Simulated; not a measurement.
Isolated molecules relaxed with PBE0-D4/def2-TZVP; ΔE leaves out vibrations. CCSD(T)/CBS adds triple-zeta CCSD(T) − MP2 to the extrapolated MP2 energy (def2 sets, frozen cores). This one scheme is used for every species. Functionals use def2-TZVPP. B3LYP here is the variant with VWN-RPA as its local correlation; programs differ in this. For Ge outer-core shells are correlated without core-valence functions, which leaves a few kJ/mol of doubt a bond. Scalar relativity is left out up to krypton. One conformer a species, not always the lowest.

Consider the cleavage of the Ge–Al bond: `[CH3][AlH][GeH2][NH2]` + `N[SiH](O)Cl` → `[NH2][GeH2][O][SiH](N)Cl` + `[CH3][AlH2]`.

`[CH3][AlH][GeH2][NH2]`:

Cartesian coordinates in Å:
```
C -1.646 0.712 -1.256
Al -1.316 -0.239 0.420
Ge 1.020 -0.684 1.192
N 2.384 -0.040 0.093
H -0.732 0.987 -1.787
H -2.217 1.628 -1.069
H -2.259 0.102 -1.929
H -2.559 -0.725 1.291
H 1.308 -2.198 1.324
H 1.305 -0.060 2.578
H 2.349 0.965 -0.023
H 2.363 -0.448 -0.833
```

`N[SiH](O)Cl`:

```xyz
8

N    -0.998   -0.136   -0.665
Si    0.332    0.381    0.260
O     0.797   -0.770    1.317
Cl    1.786    0.814   -1.130
H    -1.113    0.170   -1.616
H    -1.874   -0.382   -0.233
H     0.151    1.578    1.101
H     0.918   -1.656    0.966
```

`[NH2][GeH2][O][SiH](N)Cl`:

Z-matrix (Å, degrees):
```
Ge
O 1 1.802
N 1 1.819 2 113.1
H 1 1.533 2 105.7 3 119.2
H 1 1.530 2 104.8 3 -119.3
Si 2 1.612 1 129.1 3 -25.5
H 3 1.011 1 114.6 2 -66.1
H 3 1.012 1 113.3 2 59.4
N 6 1.712 2 110.3 1 -43.6
Cl 6 2.065 2 112.6 1 72.2
H 6 1.477 2 107.1 1 -171.4
H 9 1.008 6 119.0 2 155.4
H 9 1.009 6 119.2 2 -63.4
```

`[CH3][AlH2]`:

Z-matrix (Å, degrees):
```
C
Al 1 1.950
H 1 1.093 2 112.5
H 1 1.093 2 112.6 3 123.1
H 1 1.097 2 109.5 3 -118.4
H 2 1.590 1 120.6 3 29.8
H 2 1.590 1 120.6 3 -151.5
```

```
             level  ΔE (kJ/mol)  difference from CCSD(T)/CBS
            PBE-D4        -28.0                         17.5
         r2SCAN-D4        -41.6                          3.9
           PBE0-D4        -34.2                         11.3
           ωB97M-V        -50.3                         -4.8
            B2PLYP        -46.4                         -0.9
            r2SCAN        -39.6                          5.9
              PBE0        -28.0                         17.5
             B3LYP        -36.7                          8.8
     HF/def2-TZVPP        -63.5                        -18.0
SCS-MP2/def2-TZVPP        -58.7                        -13.2
CCSD(T)/def2-TZVPP        -50.2                         -4.7
    MP2/def2-QZVPP        -53.2                         -7.7
SCS-MP2/def2-QZVPP        -56.7                        -11.2
      HF/CBS(def2)        -64.6                        -19.1
     MP2/CBS(def2)        -50.9                         -5.4
    CCSD/CBS(def2)        -45.7                         -0.2
       CCSD(T)/CBS        -45.5                            0
```

Largest T1 diagnostic among the species: 0.011.

The D4 term adds −11.0 kJ/mol with B3LYP and −6.2 kJ/mol with PBE0; it sums over pairs of atoms, weighted by their polarisabilities, and B3LYP, whose exchange is more repulsive, gets the larger term. From PBE to PBE0 (25 % exact exchange), in def2-TZVPP and without D4, ΔE moves by −6.9 kJ/mol.

CCSD(T)/CBS has its own doubt, a few kJ/mol and more with outer-core shells, so smaller differences from it don't rank the levels.

Wall-clock times of runs on species here (7 to 13 atoms): PBE-D4/def2-TZVPP single point (4 runs), 1.3 to 6.5 s each on 2 to 4 threads, plus one NVIDIA H100 GPU for one of the runs; r2SCAN-D4/def2-TZVPP single point (4 runs), 2.3 to 7 s each on 2 to 4 threads, plus one NVIDIA H100 GPU for one of the runs; B97M-V/def2-TZVPP single point (3 runs), 4.2 to 12 s each on 2 to 4 threads; MP2/def2-QZVPP single point (3 runs), 7.5 to 32 s each on 2 to 4 threads, plus one NVIDIA H100 GPU for one of the runs; CCSD(T)/def2-TZVPP single point (4 runs), 6 s to 4 min each on 2 to 4 threads, plus one NVIDIA H100 GPU for one of the runs; CCSD(T)/def2-QZVPP single point, 6.2 min on 2 threads. They ran on AMD EPYC 7R13 or Arm Neoverse V2 (where recorded). Some hosts and some GPUs were shared with other jobs. The program was a development build.
